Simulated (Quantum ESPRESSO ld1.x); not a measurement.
Species: Pa89+. Configuration: [He]. All-electron calculation, scalar-relativistic Kohn-Sham, LDA (Slater exchange, VWN5 correlation), spin-polarised, spherical densities, point nucleus. Program: ld1.x of Quantum ESPRESSO 7.5.

Radial electron density D(r) = 4 pi r^2 rho(r):

```
   r/bohr * D(r) (the largest magnitude, 111, reaches the edge; | marks zero)
 0.000989 |        *
 0.001151 |          *
  0.00133 |            *
 0.001536 |              *
 0.001788 |                 *
 0.002065 |                    *
 0.002384 |                        *
 0.002776 |                            *
 0.003206 |                                *
 0.003732 |                                     *
  0.00431 |                                          *
 0.004977 |                                              *
 0.005794 |                                                  *
 0.006692 |                                                     *
 0.007728 |                                                      *
 0.008997 |                                                      *
  0.01039 |                                                    *
    0.012 |                                                *
  0.01397 |                                          *
  0.01613 |                                   *
  0.01863 |                            *
  0.02169 |                    *
  0.02505 |             *
  0.02893 |        *
  0.03368 |    *
   0.0389 | *
  0.04492 |*
  0.05229 *
```

D(r) has 1 maximum, at r = 0.00824 bohr.

The run behind this needed 0.57 s on one thread (processor not recorded).
